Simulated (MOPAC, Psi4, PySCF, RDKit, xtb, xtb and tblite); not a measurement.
Two geometries of SMILES OB(O)c1ccc(O)cc1, relaxed at GFN2-xTB with one dihedral held; other torsions can differ between them too.

Structure A

```
17

O      2.6364     1.3582    -0.5973
B      2.1860     0.2473     0.0443
O      1.2863    -0.5425    -0.6016
C      2.8963    -0.1821     1.3907
C      3.9574     0.5722     1.8931
C      4.6040     0.2279     3.0631
C      4.1971    -0.8926     3.7784
O      4.7995    -1.2718     4.9371
C      3.1371    -1.6581     3.3027
C      2.5063    -1.3025     2.1286
H      1.9729     1.8877    -1.0343
H      1.0489    -1.3566    -0.1611
H      4.2752     1.4418     1.3389
H      5.4279     0.8273     3.4296
H      5.5153    -0.6599     5.1478
H      2.8285    -2.5239     3.8672
H      1.6831    -1.9160     1.7848
```

Structure B

```
17

O      2.8020     1.5090     0.0667
B      2.2504     0.2621     0.0504
O      2.9640    -0.7273    -0.5323
C      0.8404    -0.0877     0.6681
C      0.3738    -1.4024     0.6457
C     -0.8532    -1.7464     1.1765
C     -1.6603    -0.7716     1.7517
O     -2.8766    -1.0600     2.2873
C     -1.2184     0.5472     1.7855
C      0.0111     0.8730     1.2513
H      2.2819     2.1936     0.4830
H      3.8064    -0.4338    -0.8816
H      0.9980    -2.1606     0.1991
H     -1.1928    -2.7743     1.1475
H     -3.0570    -2.0037     2.1964
H     -1.8532     1.2955     2.2334
H      0.3276     1.9076     1.2907
```

Task: Which is lower in energy at the level PBE0-D3(BJ)/def2-SVP // GFN2-xTB (Psi4), and by how much?

Result: B is lower, by 20.12 kJ/mol (dihedral H11–O1–B2–O3: 45° in A, 180° in B).

E(B) − E(A) in kJ/mol at the other levels, on the same two geometries: GFN2-xTB (xtb and tblite) -20.94; PBE0/def2-SVP // GFN2-xTB (Psi4) -20.15; PBE/def2-SVP // GFN2-xTB (Psi4) -19.67; PBE-D3(BJ)/def2-SVP // GFN2-xTB (Psi4) -19.63; UFF // GFN2-xTB (RDKit) 17.23; AM1, restricted, heats of formation // GFN2-xTB (MOPAC) -24.10; PM7, restricted, heats of formation // GFN2-xTB (MOPAC) -15.01; GFN1-xTB // GFN2-xTB (xtb) -19.17; restricted B3LYP/6-31G*, spherical d, density fitting // GFN2-xTB (PySCF) -21.08; restricted Hartree-Fock/6-31G*, spherical d, density fitting // GFN2-xTB (PySCF) -21.54; restricted MP2 (frozen core)/3-21G // GFN2-xTB (PySCF) -21.95; restricted Hartree-Fock/STO-3G // GFN2-xTB (PySCF) -28.95.
